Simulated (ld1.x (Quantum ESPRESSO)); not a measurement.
# Eu (Z = 63): PAW pseudisation with LDA (PZ), fully relativistic reference atom.

Input for ld1.x (Quantum ESPRESSO) 7.5:

```
&input
   title='Eu', zed=63., rel=2, dft='PZ', iswitch=3,
   config='[Xe] 4f7 5d0 6s2 6p0', rel_dist='average',
   nld=7, rlderiv=3.95, eminld=-5.0, emaxld=5.0, deld=0.02
 /
 &inputp
   pseudotype=3, lpaw=.true., tm=.true., lloc=-2, rcloc=2.55,
   nlcc=.true., new_core_ps=.true., rcore=1.10,
   which_augfun='PSQ', rmatch_augfun_nc=.true.,
   file_pseudopw='Eu.UPF', file_wfcaegen='ae.wfc', file_wfcncgen='nc.wfc', file_beta='beta', file_chi='chi', file_wfcusgen='us.wfc'
 /
8
5S  1  0   2.00   0.00  1.75  2.10  0.0
6S  2  0   2.00   0.00  1.75  2.10  0.0
5P  2  1   6.00   0.00  2.20  2.55  0.0
6P  3  1   0.00   0.00  2.20  2.55  0.0
5D  3  2   0.00   0.00  2.75  3.65  0.0
5D  3  2   0.00   4.20  2.75  3.65  0.0
4F  4  3   7.00   0.00  0.90  1.20  0.0
4F  4  3   0.00   1.25  0.90  1.20  0.0
 &test
   configts(1)='4f7 5s2 5p6 5d0 6s2 6p0'
 /
```

Command:

```bash
ld1.x < Eu.in > Eu.out
```

Output (shortened: banner, matrices, multipoles, cross overlaps and the repeated all-electron block are left out):

```
Program LD1 v.7.5
 classical turning point too close to mesh           4           3           3
 classical turning point too close to mesh           4           3          -4
 classical turning point too close to mesh           5           2          -3
     --------------------------- All-electron run ----------------------------

     Eu
     dirac relativistic calculation

     atomic number is 63.00
     dft =PZ   lsd =0 sic =0 latt =0  beta=0.20 tr2=1.0E-14
     Exchange-correlation= PZ
                           (   1   1   0   0   0   0   0)
     mesh =1261 r(mesh) = 100.16965 a.u. xmin = -7.00 dx = 0.01250
     1 Ry =  13.60569312 eV, c = 137.03599908

     n l j   nl                  e(Ry)          e(Ha)          e(eV)
     Spin orbit split results
     1 0 0.5 1S 1( 2.00)     -3548.2012     -1774.1006    -48275.7360
     2 0 0.5 2S 1( 2.00)      -582.4570      -291.2285     -7924.7317
     2 1 0.5 2P 1( 2.00)      -552.7757      -276.3878     -7520.8961
     2 1 1.5 2P 1( 4.00)      -505.2015      -252.6007     -6873.6160
     3 0 0.5 3S 1( 2.00)      -128.1320       -64.0660     -1743.3247
     3 1 0.5 3P 1( 2.00)      -115.2902       -57.6451     -1568.6029
     3 1 1.5 3P 1( 4.00)      -105.5967       -52.7984     -1436.7165
     4 0 0.5 4S 1( 2.00)       -25.3991       -12.6996      -345.5724
     4 1 0.5 4P 1( 2.00)       -20.4408       -10.2204      -278.1106
     4 1 1.5 4P 1( 4.00)       -18.2891        -9.1446      -248.8365
     3 2 1.5 3D 1( 4.00)       -83.3009       -41.6504     -1133.3664
     3 2 2.5 3D 1( 6.00)       -81.1896       -40.5948     -1104.6406
     5 0 0.5 5S 1( 2.00)        -3.2866        -1.6433       -44.7170
     5 1 0.5 5P 1( 2.00)        -1.9532        -0.9766       -26.5751
     5 1 1.5 5P 1( 4.00)        -1.6707        -0.8354       -22.7313
     4 2 1.5 4D 1( 4.00)       -10.1144        -5.0572      -137.6140
     4 2 2.5 4D 1( 6.00)        -9.7285        -4.8642      -132.3629
     4 3 2.5 4F 1( 3.00)        -0.2397        -0.1198        -3.2608
     4 3 3.5 4F 1( 4.00)        -0.1942        -0.0971        -2.6424
     5 2 1.5 5D 1( 0.00)        -0.1346        -0.0673        -1.8318
     5 2 2.5 5D 1( 0.00)        -0.1209        -0.0605        -1.6454
     6 0 0.5 6S 1( 2.00)        -0.2771        -0.1385        -3.7696
     6 1 0.5 6P 1( 0.00)        -0.1025        -0.0513        -1.3949
     6 1 1.5 6P 1( 0.00)        -0.0872        -0.0436        -1.1861
     Averaged results
     1 0     1S 1( 2.00)     -3548.2012     -1774.1006    -48275.7360
     2 0     2S 1( 2.00)      -582.4570      -291.2285     -7924.7317
     2 1     2P 1( 6.00)      -521.0595      -260.5298     -7089.3760
     3 0     3S 1( 2.00)      -128.1320       -64.0660     -1743.3247
     3 1     3P 1( 6.00)      -108.8279       -54.4139     -1480.6786
     4 0     4S 1( 2.00)       -25.3991       -12.6996      -345.5724
     4 1     4P 1( 6.00)       -19.0063        -9.5032      -258.5945
     3 2     3D 1(10.00)       -82.0341       -41.0171     -1116.1309
     5 0     5S 1( 2.00)        -3.2866        -1.6433       -44.7170
     5 1     5P 1( 6.00)        -1.7649        -0.8824       -24.0125
     4 2     4D 1(10.00)        -9.8829        -4.9414      -134.4634
     4 3     4F 1( 7.00)        -0.2137        -0.1068        -2.9074
     5 2     5D 1( 0.00)        -0.1264        -0.0632        -1.7200
     6 0     6S 1( 2.00)        -0.2771        -0.1385        -3.7696
     6 1     6P 1( 0.00)        -0.0923        -0.0461        -1.2557

     final scf error:  7.9E-15 reached in  29 iterations

     Etot =  -21689.532276 Ry,  -10844.766138 Ha, -295101.120132 eV

     Ekin =   23581.136244 Ry,   11790.568122 Ha,  320837.703230 eV
     Encl =  -53242.750615 Ry,  -26621.375308 Ha, -724404.525898 eV
     Eh   =    8443.541929 Ry,    4221.770964 Ha,  114880.240352 eV
     Exc  =    -471.459834 Ry,    -235.729917 Ha,   -6414.537816 eV

     normalization and overlap integrals

     s(1S/1S) =  1.000000  <r> =   0.0223  <r2> =    0.0007  r(max) =   0.0142
     s(2S/2S) =  1.000000  <r> =   0.0946  <r2> =    0.0106  r(max) =   0.0806
     s(2P/2P) =  1.000000  <r> =   0.0791  <r2> =    0.0077  r(max) =   0.0612
     s(2P/2P) =  1.000000  <r> =   0.0858  <r2> =    0.0090  r(max) =   0.0668
     s(3S/3S) =  1.000000  <r> =   0.2494  <r2> =    0.0712  r(max) =   0.2304
     s(3P/3P) =  1.000000  <r> =   0.2390  <r2> =    0.0664  r(max) =   0.2164
     s(3P/3P) =  1.000000  <r> =   0.2519  <r2> =    0.0736  r(max) =   0.2275
     s(4S/4S) =  1.000000  <r> =   0.5663  <r2> =    0.3623  r(max) =   0.5256
     s(4P/4P) =  1.000000  <r> =   0.5792  <r2> =    0.3821  r(max) =   0.5323
     s(4P/4P) =  1.000000  <r> =   0.6089  <r2> =    0.4220  r(max) =   0.5595
     s(3D/3D) =  1.000000  <r> =   0.2237  <r2> =    0.0589  r(max) =   0.1817
     s(3D/3D) =  1.000000  <r> =   0.2277  <r2> =    0.0609  r(max) =   0.1863
     s(5S/5S) =  1.000000  <r> =   1.3806  <r2> =    2.1482  r(max) =   1.2298
     s(5P/5P) =  1.000000  <r> =   1.5626  <r2> =    2.7821  r(max) =   1.3423
     s(5P/5P) =  1.000000  <r> =   1.6654  <r2> =    3.1645  r(max) =   1.4288
     s(4D/4D) =  1.000000  <r> =   0.6484  <r2> =    0.4885  r(max) =   0.5666
     s(4D/4D) =  1.000000  <r> =   0.6590  <r2> =    0.5045  r(max) =   0.5737
     s(4F/4F) =  1.000000  <r> =   0.9654  <r2> =    1.3059  r(max) =   0.5882
     s(4F/4F) =  1.000000  <r> =   0.9877  <r2> =    1.3854  r(max) =   0.5956
     s(5D/5D) =  1.000000  <r> =   3.2311  <r2> =   13.1475  r(max) =   2.1316
     s(5D/5D) =  1.000000  <r> =   3.3649  <r2> =   14.2889  r(max) =   2.2130
     s(6S/6S) =  1.000000  <r> =   4.2072  <r2> =   20.1411  r(max) =   3.5586
     s(6P/6P) =  1.000000  <r> =   5.6686  <r2> =   36.9622  r(max) =   4.6850
     s(6P/6P) =  1.000000  <r> =   6.0288  <r2> =   41.7895  r(max) =   4.9872

     ------------------------ End of All-electron run ------------------------

     --------------------- Generating PAW atomic setup --------------------

      Generating local potential from pseudized AE potential:
      Matching radius rcloc =   2.5500
      Enforcing V''(0)=0 (lloc=-2)

      Local pseudo, rcloc= 2.539 Estimated cut-off energy=     5.02 Ry

      Computing core charge for nlcc:

       r > 1.11 : true rho core
      Core charge pseudized with two Bessel functions
      Integrated core pseudo-charge :  15.00

     Fully relativistic calculation: |psi|^2

     Wfc 5S LC norm =  0.99974752 SC norm =  0.00025248 missing  0.00000000
     Speed at rcutus      0.528 a.u.,  v/c =  0.003855,  (v/c)^2 = -0.00001486

     Wfc 6S LC norm =  0.99997377 SC norm =  0.00002505 missing  0.00000119
     Speed at rcutus      0.314 a.u.,  v/c =  0.002294,  (v/c)^2 =  0.00000526

     Wfc 5P LC norm =  0.99980314 SC norm =  0.00019685 missing  0.00000000
     Speed at rcutus      0.305 a.u.,  v/c =  0.002224,  (v/c)^2 = -0.00000494

     Wfc 5P LC norm =  0.99982592 SC norm =  0.00017406 missing  0.00000002
     Speed at rcutus      0.268 a.u.,  v/c =  0.001957,  (v/c)^2 = -0.00000383

     Wfc 6P LC norm =  0.99998630 SC norm =  0.00001357 missing  0.00000013
     Speed at rcutus      0.216 a.u.,  v/c =  0.001574,  (v/c)^2 =  0.00000248

     Wfc 6P LC norm =  0.99998777 SC norm =  0.00001035 missing  0.00000187
     Speed at rcutus      0.158 a.u.,  v/c =  0.001156,  (v/c)^2 =  0.00000134

     Wfc 5D LC norm =  0.99994984 SC norm =  0.00005014 missing  0.00000002
     Speed at rcutus      0.284 a.u.,  v/c =  0.002070,  (v/c)^2 =  0.00000429

     Wfc 5D LC norm =  0.99995372 SC norm =  0.00004452 missing  0.00000176
     Speed at rcutus      0.292 a.u.,  v/c =  0.002132,  (v/c)^2 =  0.00000455

     Wfc 4F LC norm =  0.99952904 SC norm =  0.00047096 missing  0.00000000
     Speed at rcutus      1.854 a.u.,  v/c =  0.013529,  (v/c)^2 =  0.00018302

     Wfc 4F LC norm =  0.99954025 SC norm =  0.00045970 missing  0.00000005
     Speed at rcutus      1.870 a.u.,  v/c =  0.013644,  (v/c)^2 =  0.00018615
      Wfc-us  5S rcutus= 2.079  Estimated cut-off energy=    12.52 Ry
      Wfc-us  6S rcutus= 2.079  Estimated cut-off energy=    24.72 Ry
      Wfc-us  5P rcutus= 2.539  Estimated cut-off energy=    13.29 Ry
      Wfc-us  5P rcutus= 2.539  Estimated cut-off energy=    13.12 Ry
      Wfc-us  6P rcutus= 2.539  Estimated cut-off energy=    24.69 Ry
      Wfc-us  6P rcutus= 2.539  Estimated cut-off energy=    23.99 Ry
      Wfc-us  5D rcutus= 3.695  Estimated cut-off energy=     8.42 Ry
      Wfc-us  5D rcutus= 3.695  Estimated cut-off energy=     8.39 Ry
      Wfc-us  5D rcutus= 3.695  Estimated cut-off energy=    14.33 Ry
      Wfc-us  5D rcutus= 3.695  Estimated cut-off energy=    14.18 Ry
      Wfc-us  4F rcutus= 1.199  Estimated cut-off energy=   109.46 Ry
      Wfc-us  4F rcutus= 1.199  Estimated cut-off energy=   109.37 Ry
      Wfc-us  4F rcutus= 1.199  Estimated cut-off energy=   128.85 Ry
      Wfc-us  4F rcutus= 1.199  Estimated cut-off energy=   126.92 Ry

     Required augmentation: PSQ   radius:    3.650000
      Problem with multipole  9  2:  9  2 l3=  4      0.0000122
      Problem with multipole  9  2: 10  2 l3=  4      0.0000180
      Problem with multipole 10  2: 10  2 l3=  4      0.0000382

     Q pseudized with Bessel functions
     Expected ecutrho=     701.3494 due to l1=  2   l2=  3

     Estimated PAW energy = -629.505947 Ryd

     ------------------- End of pseudopotential generation -------------------

 classical turning point too close to mesh           4           3           3
 classical turning point too close to mesh           4           3          -4
 classical turning point too close to mesh           5           2          -3
     Computing logarithmic derivative in   3.95759
     Computing logarithmic derivative in   3.95759
     Computing the partial wave expansion
     R is outside the sphere for l=    0 j= 0.50
     R is outside the sphere for l=    0 j= 0.50
     R is outside the sphere for l=    1 j= 0.50
     R is outside the sphere for l=    1 j= 0.50
     R is outside the sphere for l=    1 j= 1.50
     R is outside the sphere for l=    1 j= 1.50
     R is outside the sphere for l=    2 j= 1.50
     R is outside the sphere for l=    2 j= 1.50
     R is outside the sphere for l=    2 j= 2.50
     R is outside the sphere for l=    2 j= 2.50
     R is outside the sphere for l=    3 j= 2.50
     R is outside the sphere for l=    3 j= 2.50
     R is outside the sphere for l=    3 j= 3.50
     R is outside the sphere for l=    3 j= 3.50

     ---------------------- Testing the pseudopotential ----------------------

     Eu
     dirac relativistic calculation

     atomic number is 63.00   valence charge is 17.00
     dft = SLA  PZ   NOGX NOGC   lsd =0 sic =0 latt =0  beta=0.20 tr2=1.0E-14
     mesh =1261 r(mesh) = 100.16965 xmin = -7.00 dx = 0.01250

     n l  j  nl             e AE (Ry)       e PS (Ry)    De AE-PS (Ry)
     4 3 2.5 4F   1( 3.00)       -0.23967       -0.23967        0.00000
     4 3 3.5 4F   1( 4.00)       -0.19421       -0.19421        0.00000
     1 0 0.5 5S   1( 2.00)       -3.28664       -3.28664        0.00000
     2 1 0.5 5P   1( 2.00)       -1.95323       -1.95323        0.00000
     2 1 1.5 5P   1( 4.00)       -1.67072       -1.67072        0.00000
     3 2 1.5 5D   1( 0.00)       -0.13464       -0.13464        0.00000
     3 2 2.5 5D   1( 0.00)       -0.12093       -0.12093        0.00000
     2 0 0.5 6S   1( 2.00)       -0.27706       -0.27706        0.00000
     3 1 0.5 6P   1( 0.00)       -0.10252       -0.10252       -0.00000
     3 1 1.5 6P   1( 0.00)       -0.08718       -0.08718       -0.00000

     eps = 8.3E-15  iter =  5

     Etot =  -21689.532276 Ry,  -10844.766138 Ha, -295101.120132 eV
     Etotps =  -629.505945 Ry,    -314.752972 Ha,   -8564.864703 eV

     Ekin =     374.608023 Ry,     187.304012 Ha,    5096.801808 eV
     Encl =    -710.156218 Ry,    -355.078109 Ha,   -9662.167574 eV
     Ehrt =     177.502083 Ry,      88.751041 Ha,    2415.038869 eV
     Ecxc =    -471.459833 Ry,    -235.729916 Ha,   -6414.537806 eV
     (Ecc =     -38.661334 Ry,     -19.330667 Ha,    -526.014242 eV)

     ---------------------- End of pseudopotential test ----------------------
```

Generation and configuration tests took about 8.7 s on one core of a shared server CPU.
